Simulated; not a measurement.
Born–Oppenheimer molecular dynamics of ClH3Sn (5 atoms, charge 0, multiplicity 1). It starts at the highest image of a converged band, a first-order saddle point between two minima.

These are results of RKS revPBE-D4/def2-mTZVP, not measurements.

- ensemble: NVE (velocity Verlet)
- time step: 0.5 fs
- steps asked: 200
- starting velocities drawn for: 100 K
- seed: 11771

Frames 0.5 fs apart, positions in Å, forces in eV/Å.

Velocities at 15 fs (Å/ps):

```
Sn 0.24 0.03 -0.17
H -24.71 -0.37 10.51
Cl -0.03 0.06 -0.38
H 0.24 1.08 13.08
H -2.79 -5.60 9.11
```

```xyz
5
Properties=species:S:1:pos:R:3:forces:R:3 time_fs=15 energy_less_start_eV=-0.015 T=139
Sn -0.374 0.000 0.396 0.56 0.34 -0.80
H 0.807 -0.087 1.688 -0.22 0.09 0.37
Cl 2.392 0.002 0.576 -0.27 -0.04 -0.20
H -0.586 1.367 -0.733 -0.01 -0.26 0.52
H -0.634 -1.361 -0.653 -0.06 -0.12 0.11
5
Properties=species:S:1:pos:R:3:forces:R:3 time_fs=15.5 energy_less_start_eV=-0.025 T=164
Sn -0.374 0.000 0.396 0.61 0.31 -0.79
H 0.794 -0.087 1.693 -0.25 0.09 0.39
Cl 2.392 0.002 0.576 -0.29 -0.04 -0.22
H -0.586 1.368 -0.726 -0.02 -0.24 0.50
H -0.636 -1.364 -0.649 -0.06 -0.12 0.11
5
Properties=species:S:1:pos:R:3:forces:R:3 time_fs=16 energy_less_start_eV=-0.036 T=194
Sn -0.374 0.000 0.396 0.67 0.27 -0.77
H 0.781 -0.087 1.700 -0.28 0.09 0.42
Cl 2.392 0.002 0.576 -0.30 -0.04 -0.24
H -0.586 1.367 -0.718 -0.03 -0.21 0.47
H -0.637 -1.367 -0.644 -0.06 -0.11 0.12
5
Properties=species:S:1:pos:R:3:forces:R:3 time_fs=16.5 energy_less_start_eV=-0.049 T=228
Sn -0.374 0.000 0.396 0.74 0.21 -0.73
H 0.767 -0.087 1.708 -0.31 0.08 0.43
Cl 2.392 0.002 0.575 -0.32 -0.04 -0.26
H -0.586 1.367 -0.708 -0.04 -0.17 0.43
H -0.639 -1.371 -0.638 -0.07 -0.10 0.12
5
Properties=species:S:1:pos:R:3:forces:R:3 time_fs=17 energy_less_start_eV=-0.064 T=266
Sn -0.374 0.000 0.396 0.81 0.15 -0.69
H 0.752 -0.086 1.716 -0.35 0.08 0.45
Cl 2.392 0.002 0.575 -0.34 -0.03 -0.28
H -0.586 1.365 -0.698 -0.06 -0.12 0.39
H -0.641 -1.375 -0.633 -0.07 -0.08 0.13
5
Properties=species:S:1:pos:R:3:forces:R:3 time_fs=17.5 energy_less_start_eV=-0.080 T=308
Sn -0.374 0.000 0.396 0.90 0.08 -0.63
H 0.737 -0.085 1.726 -0.39 0.08 0.45
Cl 2.392 0.002 0.575 -0.36 -0.03 -0.30
H -0.586 1.364 -0.686 -0.07 -0.06 0.34
H -0.643 -1.379 -0.627 -0.07 -0.07 0.14
5
Properties=species:S:1:pos:R:3:forces:R:3 time_fs=18 energy_less_start_eV=-0.098 T=353
Sn -0.373 0.000 0.395 0.99 0.00 -0.56
H 0.720 -0.085 1.737 -0.44 0.08 0.46
Cl 2.392 0.002 0.574 -0.38 -0.03 -0.32
H -0.587 1.362 -0.674 -0.09 0.01 0.29
H -0.645 -1.383 -0.621 -0.07 -0.06 0.14
5
Properties=species:S:1:pos:R:3:forces:R:3 time_fs=18.5 energy_less_start_eV=-0.117 T=401
Sn -0.373 0.000 0.395 1.09 -0.08 -0.49
H 0.703 -0.083 1.749 -0.49 0.08 0.45
Cl 2.392 0.002 0.574 -0.41 -0.03 -0.35
H -0.588 1.361 -0.661 -0.10 0.08 0.23
H -0.648 -1.387 -0.614 -0.08 -0.05 0.15
5
Properties=species:S:1:pos:R:3:forces:R:3 time_fs=19 energy_less_start_eV=-0.137 T=454
Sn -0.373 0.000 0.395 1.19 -0.17 -0.40
H 0.684 -0.082 1.762 -0.55 0.07 0.45
Cl 2.391 0.002 0.574 -0.44 -0.02 -0.37
H -0.588 1.359 -0.648 -0.12 0.15 0.17
H -0.650 -1.391 -0.607 -0.08 -0.03 0.16
5
Properties=species:S:1:pos:R:3:forces:R:3 time_fs=19.5 energy_less_start_eV=-0.159 T=510
Sn -0.373 0.000 0.395 1.31 -0.26 -0.31
H 0.664 -0.081 1.776 -0.61 0.07 0.43
Cl 2.391 0.002 0.573 -0.47 -0.02 -0.39
H -0.590 1.358 -0.634 -0.14 0.23 0.10
H -0.653 -1.396 -0.600 -0.08 -0.02 0.17
5
Properties=species:S:1:pos:R:3:forces:R:3 time_fs=20 energy_less_start_eV=-0.183 T=571
Sn -0.372 0.000 0.395 1.43 -0.35 -0.22
H 0.643 -0.079 1.791 -0.67 0.07 0.42
Cl 2.391 0.002 0.573 -0.51 -0.02 -0.41
H -0.591 1.357 -0.620 -0.16 0.31 0.04
H -0.656 -1.400 -0.593 -0.09 -0.01 0.17
5
Properties=species:S:1:pos:R:3:forces:R:3 time_fs=20.5 energy_less_start_eV=-0.208 T=638
Sn -0.372 0.000 0.395 1.55 -0.44 -0.12
H 0.620 -0.077 1.807 -0.73 0.07 0.39
Cl 2.390 0.002 0.573 -0.55 -0.01 -0.43
H -0.593 1.358 -0.605 -0.18 0.38 -0.01
H -0.659 -1.405 -0.584 -0.09 0.01 0.18
```

Of the whole run (100 fs, mean temperature of the second half 2343 K): The conserved energy stayed within 0.13 meV per atom of its start (net change -0.01 meV per atom), so the integration is sound. The kinetic energy rose, since the run started high on the potential surface and went downhill. A run of 0.1 ps of so small a system gives no equilibrium averages. The orbitals stay closed-shell, which can raise the energy where a bond breaks towards radicals; this wasn't checked here.

Run time: 3.9 min on 1 thread of Arm Neoverse V2 (shared host), peak memory 0.11 GiB.
